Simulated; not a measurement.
C3H9Ga, SMILES `[CH3][Ga]([CH3])[CH3]` with one electron removed (charge 1, multiplicity 2), frozen-core CCSD(T)/cc-pVTZ // PBE0-D3(BJ)/def2-SVP. The calculation was stopped at its time limit.

Input:
```yaml
crystal:
  periodic: [false, false, false]
  atoms:
    - { symbol: C, position_ang: [1.837127, -0.715842, -0.000467] }
    - { symbol: Ga, position_ang: [-0.001993, 0.004369, -0.004086] }
    - { symbol: C, position_ang: [-0.300035, 1.955944, 0.040247] }
    - { symbol: C, position_ang: [-1.539436, -1.234845, -0.044962] }
    - { symbol: H, position_ang: [1.885856, -1.768215, -0.317243] }
    - { symbol: H, position_ang: [2.247588, -0.655858, 1.022488] }
    - { symbol: H, position_ang: [2.503951, -0.11988, -0.643544] }
    - { symbol: H, position_ang: [-1.106467, 2.221475, 0.742219] }
    - { symbol: H, position_ang: [-0.625751, 2.296445, -0.957949] }
    - { symbol: H, position_ang: [0.604116, 2.522434, 0.307921] }
    - { symbol: H, position_ang: [-2.50964, -0.719122, -0.094006] }
    - { symbol: H, position_ang: [-1.462185, -1.917004, -0.907612] }
    - { symbol: H, position_ang: [-1.53313, -1.869901, 0.856993] }
basis:
  gaussian: { orbitals: cc-pVTZ }
correlation:
  method: ccsd_t
total_charge: 1
magnetization:
  spin_polarized: true
  initial_magnetization: 1
```

The last lines of the output:

```
1459 factors; integrals over basis functions are off by at most 1.3e-3 eV
mean field evaluation 1: about -55556.4396 eV, gradient 3.2e1 eV
mean field evaluation 2: about -55556.4404 eV, gradient 3.2e1 eV
mean field evaluation 4: about -55561.4526 eV, gradient 2.9e0 eV
mean field evaluation 8: about -55561.5746 eV, gradient 2.3e-1 eV
mean field evaluation 16: about -55561.5772 eV, gradient 4.5e-2 eV
mean field evaluation 32: about -55561.5707 eV, gradient 5.5e-1 eV
mean field evaluation 64: about -55561.0252 eV, gradient 6.5e0 eV
mean field evaluation 96: about -55561.5608 eV, gradient 2.5e-1 eV
mean field evaluation 128: about -55561.5691 eV, gradient 5.5e-2 eV
mean field evaluation 160: about -55557.3904 eV, gradient 2.8e-1 eV
mean field evaluation 192: about -55561.5663 eV, gradient 2.4e-4 eV
mean field -55561.58100580 eV, -2041.8504409709 hartree, gradient 2.7e-6 eV, S^2 0.774001; 8 other end points of the search recorded, 0 dependent functions left out
determinant -55561.58100580 eV, -2041.8504409709 hartree, with singles and doubles -55581.63088806 eV, -2042.5872605537 hartree
determinant -55561.58051649 eV, -2041.8504229892 hartree, with singles and doubles -55581.62992977 eV, -2042.5872253373 hartree
determinant -55561.58033051 eV, -2041.8504161544 hartree, with singles and doubles -55581.62988242 eV, -2042.5872235972 hartree
determinant -55561.56626615 eV, -2041.8498992987 hartree, with singles and doubles -55581.63796186 eV, -2042.5875205110 hartree
determinant -55561.56537734 eV, -2041.8498666354 hartree, with singles and doubles -55581.63771529 eV, -2042.5875114499 hartree
determinant -55561.56230395 eV, -2041.8497536904 hartree, with singles and doubles -55581.63600819 eV, -2042.5874487149 hartree
determinant -55561.58100580 eV, -2041.8504409709 hartree, with singles and doubles -55581.35960084 eV, -2042.5772909321 hartree
determinant -55561.58051649 eV, -2041.8504229892 hartree, with singles and doubles -55581.35834749 eV, -2042.5772448724 hartree
determinant -55561.58033051 eV, -2041.8504161544 hartree, with singles and doubles -55581.35847690 eV, -2042.5772496282 hartree
determinant -55561.56626615 eV, -2041.8498992987 hartree, with singles and doubles -55581.36323089 eV, -2042.5774243342 hartree
```
